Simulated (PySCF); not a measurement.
All of these have the formula C3H10FNSi2. Method: TDDFT PBE0/def2-SVPD, vertical, gas phase, core orbitals frozen in the response in PySCF. Geometries: GFN2-xTB; one conformer of each isolated species. Triplets are in the Tamm–Dancoff approximation.

A. `CN1[SiH2]C[C@@H](F)[SiH2]1`
B. `C=N[Si@@H]([SiH3])CCF`
C. `FC[C@H]1C[SiH2]N[SiH2]1`

Lowest singlet levels (six at most, fewer where fewer were computed) with oscillator strengths:

1. 205 nm (f 0.006); 190 nm (f 0.009); 180 nm (f 0.002); 171 nm (f 0.014); 169 nm (f 0.008); 166 nm (f 0.023); T1 5.75 eV
2. 313 nm (f 0.000); 209 nm (f 0.010); 204 nm (f 0.189); 195 nm (f 0.031); 192 nm (f 0.013); 182 nm (f 0.042); T1 3.34 eV
3. 224 nm (f 0.000); 203 nm (f 0.012); 191 nm (f 0.002); 181 nm (f 0.018); 179 nm (f 0.025); 172 nm (f 0.014); T1 5.32 eV

Task: Which spectrum belongs to which structure?

Result: 1 = C, 2 = B, 3 = A.
- A: S1 at 5.53 eV, HOMO→LUMO (98%); Löwdin shares by element: HOMO nitrogen 52%, silicon 16%, carbon 9% or more (atoms not listed hold the other 22%); LUMO silicon 33%, carbon 10% or more, hydrogen 7% or more (atoms not listed hold the other 50%); HOMO -6.95 and LUMO -0.07 eV.
- B: S1 at 3.96 eV, HOMO→LUMO (98%); Löwdin shares by element: HOMO nitrogen 56%, carbon 16% or more, silicon 9% or more, hydrogen 6% or more; LUMO carbon 39% or more, nitrogen 32%, silicon 6% or more, hydrogen 6% or more (atoms not listed hold the other 16%); HOMO -7.08 and LUMO -1.08 eV.
- C: S1 at 6.05 eV, HOMO→LUMO (98%); Löwdin shares by element: HOMO nitrogen 53%, silicon 21%, hydrogen 6% or more (atoms not listed hold the other 20%); LUMO silicon 42%, hydrogen 12% or more, nitrogen 8% (atoms not listed hold the other 38%); HOMO -7.27 and LUMO 0.16 eV.

Without π bonds the low states may be Rydberg-like; a valence basis with one diffuse set may place them up to an eV too high.

Cost: 3 timed runs behind this (TDDFT PBE0/def2-SVPD; inputs of 17 atoms) needed 36 s to 1.7 min of wall time each, on one thread of various AMD EPYC and Arm Neoverse processors. The hosts were shared with other jobs.
